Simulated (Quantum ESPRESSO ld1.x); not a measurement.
All-electron atom: a nucleus of charge 89.8 with 90 electrons in [Rn] 6d2 7s2.

Method: scalar-relativistic Kohn-Sham, LDA (Slater exchange, Perdew-Wang correlation), spin-polarised, spherical densities, point nucleus; open shells are filled with parallel spins first; computed with ld1.x of Quantum ESPRESSO 7.5.

Energy parts (eV):
| part | energy |
|---|---|
| total | -715236.4 |
| kinetic | 833729.4 |
| electron-nucleus | -1804516.8 |
| Hartree | 267484.9 |
| exchange-correlation | -11934.0 |

Orbitals (lengths in bohr, moments of r in powers of bohr; r(max) is where P^2 peaks; r(90%) holds 90 % of the orbital's charge):
orbital  occ.  eigenvalue (eV)      <r>  r(90%)   <1/r>  r(max)
1s down     1          -109388  0.01414  0.0261   117.8  0.0085
1s up       1          -109388  0.01414  0.0261   117.8  0.0085
2s up       1         -20266.2  0.05941  0.0927   27.72   0.050
2s down     1         -20266.2  0.05941  0.0927   27.72   0.050
2p up       3         -16969.7  0.05503  0.0900   23.41   0.043
2p down     3         -16969.7  0.05503  0.0900   23.41   0.043
3s up       1         -5072.94   0.1533   0.225   10.23   0.142
3s down     1         -5072.93   0.1533   0.225   10.23   0.142
3p up       3         -4152.59   0.1570   0.235   9.013   0.144
3p down     3         -4152.57   0.1570   0.235   9.013   0.144
3d up       5         -3325.29   0.1426   0.221   8.388   0.117
3d down     5         -3325.27   0.1426   0.221   8.388   0.117
4s up       1         -1270.65   0.3330   0.476   4.456   0.316
4s down     1         -1270.62   0.3330   0.476   4.456   0.316
4p up       3         -969.803   0.3579   0.517   3.938   0.336
4p down     3         -969.781   0.3579   0.517   3.938   0.336
4d up       5         -657.510   0.3722   0.551   3.556   0.339
4d down     5         -657.485   0.3722   0.551   3.556   0.339
4f up       7         -322.581   0.3719   0.579   3.207   0.296
4f down     7         -322.554   0.3719   0.579   3.208   0.296
5s up       1         -277.898   0.7001   0.989   1.990   0.664
5s down     1         -277.828   0.7001   0.989   1.990   0.664
5p up       3         -186.114   0.7887    1.12   1.718   0.737
5p down     3         -186.045   0.7887    1.12   1.718   0.737
5d up       5         -87.4803   0.9355    1.36   1.411   0.837
5d down     5         -87.4034   0.9351    1.36   1.412   0.837
6s up       1         -43.9185    1.547    2.20  0.8501    1.42
6s down     1         -43.5891    1.541    2.19  0.8537    1.42
6p up       3         -21.7850    1.902    2.74  0.6794    1.69
6p down     3         -21.2279    1.891    2.73  0.6843    1.68
7s up       1          -3.7176    4.120    6.02  0.3050    3.56
7s down     1          -3.1177    4.269    6.29  0.2941    3.62
6d up       2          -2.2220    3.257    5.09  0.3975    2.51
6d down     0          -1.4945    3.393    5.42  0.3874    2.49

The highest occupied level is 6d up at -2.222 eV. Spin moment in Bohr magnetons: 2. Summed over all electrons, <r^2> = 115.4 bohr^2, which gives a Langevin (diamagnetic) susceptibility term of -91.4 x 10^-6 cm^3/mol. The density falls to 0.001 e/bohr^3 at r = 5.55 bohr.

Timing: the calculation behind this took 0.94 s (wall time) on one thread (processor not recorded).
